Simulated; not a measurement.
Consider the formal exchange of groups at a B–O bond: `FBO[SiH3]` + `C=CCOC(F)(F)F` → `FBOC(F)(F)F` + `C=CCO[SiH3]`.

Computed with an electronic-structure code on PBE0-D4/def2-TZVP structures; ΔE is electronic, products minus reactants. CCSD(T)/CBS is the MP2 limit (def2-TZVPP, def2-QZVPP) plus CCSD(T) − MP2 in def2-TZVPP, frozen cores. DFT in def2-TZVPP. One conformer a species, not always the lowest.

```
 level  ΔE (kJ/mol)
PBE-D4         28.6
   PBE         28.0
```

What does CCSD(T)/CBS give? (Best estimate.)

The calculation gave: +30.6 kJ/mol. The listed levels differ from it by -2.0, -2.6 kJ/mol.

Largest T1 diagnostic among the species: 0.013.

CCSD(T)/CBS has its own doubt, a few kJ/mol and more with outer-core shells, so smaller differences from it don't rank the levels.

Wall-clock times of runs on species here: PBE0-D4/def2-TZVP vibrational analysis (3 runs), 83 s to 3.1 min each. They ran on 2 to 4 threads of AMD EPYC 7R13 or Intel Xeon Platinum 8488C (where recorded). Some shared hosts; development build.
